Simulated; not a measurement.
Values are calculated unless marked as measured or tabulated.
Fr II, 86 electrons, occupied as [Rn]. Level of theory: scalar-relativistic Kohn-Sham, BLYP, spin-polarised, spherical densities, finite nucleus; Fermi nuclear charge, rms radius 5.6951 fm (a radial shooting solver on a logarithmic mesh with Libxc functionals).

Normalised radial functions P(r) = r R(r), r in bohr:

```
   r/bohr * 6s (the largest magnitude, 0.9, reaches the edge; | marks zero)
0.0007735                             |*
0.0009005                             |*
 0.001048                             | *
  0.00122                             | *
 0.001409                             | *
 0.001641                             | *
  0.00191                             | *
 0.002224                             | *
 0.002568                             |  *
  0.00299                             |  *
 0.003481                             |  *
  0.00402                             |  *
 0.004679                             |  *
 0.005448                             |  *
 0.006342                             |  *
 0.007324                             |  *
 0.008527                             |  *
 0.009926                             |  *
  0.01156                             | *
  0.01335                             |*
  0.01554                             |*
  0.01809                             *
  0.02106                           * |
  0.02432                          *  |
  0.02831                         *   |
  0.03296                        *    |
  0.03806                        *    |
  0.04431                        *    |
  0.05158                         *   |
  0.06005                           * |
  0.06935                             *
  0.08074                             |  *
  0.09399                             |    *
   0.1094                             |      *
   0.1264                             |      *
   0.1471                             |    *
   0.1713                             |*
   0.1978                          *  |
   0.2303                     *       |
   0.2681                   *         |
   0.3121                     *       |
   0.3604                         *   |
   0.4195                             |  *
   0.4884                             |         *
   0.5686                             |             *
   0.6567                             |             *
   0.7645                             |        *
     0.89                            *|
    1.036                  *          |
    1.197         *                   |
    1.393   *                         |
    1.622  *                          |
    1.873    *                        |
     2.18         *                   |
    2.538               *             |
    2.955                    *        |
    3.412                        *    |
    3.973                           * |
    4.625                            *|
    5.384                             *
    6.218                             *
    7.239                             *
```

6s: eigenvalue -33.544 eV, 5 radial nodes at r = 0.0170, 0.0690, 0.177, 0.394, 0.881 bohr, <r> = 1.76 bohr, 90 % of the charge inside 2.52 bohr.

The run behind this needed 0.33 s on one thread (processor not recorded).
